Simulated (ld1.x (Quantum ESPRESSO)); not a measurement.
# Pu, TM: configuration errors across variants

Pu (Z = 94), norm-conserving Troullier–Martins (Kleinman–Bylander form), made with ld1.x (Quantum ESPRESSO) 7.5 (PBE, scalar-relativistic). Core [Xe] 4f14 5d10, reference 5f6 6s2 6p6 6d0 7s2 7p0. Waves: 6s (bound): rc 2.55 bohr; 6d (bound, empty): rc 3.65 bohr; 5f (bound): rc 1.05 bohr; 6p (bound): rc 1.80 bohr. Local part: the p channel. Core correction: none.

Occupied shells without a wave of their own: 7s. They enter only through the test configuration that unscreens the potential.

All-electron excitation energies from the reference (eV): (1) 5f6 6s2 6p6 6d0 7s1 7p0 6.327; (2) 5f6 6s2 6p6 6d0 7s0 7p0 18.047; (3) 5f5 6s2 6p6 6d0 7s0 7p0 39.710; (4) 5f6 6s2 6p6 6d1 7s0 7p0 8.526; (5) 5f6 6s2 6p6 6d0 7s1.5 7p0 2.529; (6) 5f6 6s2 6p6 6d0.5 7s1.5 7p0 1.274.

For the base: The 7s level has no wave, so the channel is fitted at the deeper level alone: the likely source of the large errors.

Tests that are not counted but printed errors over 1 eV. “base”: 5f6 6s2 6p6 6d0 7s0 7p2 (solver errors, printed error -9.2 eV). “all radii scaled by about 0.84 (s 2.16, p 1.52, d 3.08, f 0.88 bohr)”: 5f6 6s2 6p6 6d0 7s0 7p2 (solver errors, printed error -8.7 eV). “wave 6d (bound): rc 3.65 bohr becomes 6d (bound): rc 2.74 bohr”: 5f6 6s2 6p6 6d0 7s0 7p2 (solver errors, printed error -9.2 eV). “wave 6s (bound): rc 2.55 bohr becomes 6s (bound): rc 3.60 bohr”: 5f6 6s2 6p6 6d0 7s0 7p2 (solver errors, printed error -12.4 eV).

3 further variants failed, have other tests or too few solved ones, and are left out.

The file “base” misses its own reference levels by 0.5 eV. The file “all radii scaled by about 0.84 (s 2.16, p 1.52, d 3.08, f 0.88 bohr)” misses its own reference levels by 0.4 eV. The file “wave 6d (bound): rc 3.65 bohr becomes 6d (bound): rc 2.74 bohr” misses its own reference levels by 0.5 eV. The file “wave 6s (bound): rc 2.55 bohr becomes 6s (bound): rc 3.60 bohr” misses its own reference levels by 1.4 eV.

Errors AE − PS in meV (a dash: test not solved or not reliable):

| change | (1) | (2) | (3) | (4) | (5) | (6) | bound ghosts |
| --- | --- | --- | --- | --- | --- | --- | --- |
| base | -710 | -1850 | -2876 | -1339 | -307 | -259 | none |
| all radii scaled by about 0.84 (s 2.16, p 1.52, d 3.08, f 0.88 bohr) | -534 | -1394 | -2160 | -1005 | -231 | -194 | none |
| wave 6d (bound): rc 3.65 bohr becomes 6d (bound): rc 2.74 bohr | -710 | -1850 | -2876 | -1340 | -308 | -259 | none |
| wave 6s (bound): rc 2.55 bohr becomes 6s (bound): rc 3.60 bohr | -1924 | -5001 | -7781 | -3649 | -836 | -693 | none |

Task: Give the same row for: wave 5f (bound): rc 1.05 bohr becomes 5f (bound): rc 1.08 bohr.

Result: -710, -1849, –, -1339, -307, -259; bound ghosts: none. Not counted: 5f5 6s2 6p6 6d0 7s0 7p0 (solver errors, printed error -2.9 eV); 5f6 6s2 6p6 6d0 7s0 7p2 (solver errors, printed error -9.2 eV).

Timing: 5 timed runs behind this took 3.2 to 4.8 s of wall time each (median 3.2 s), on one thread (processor not recorded).
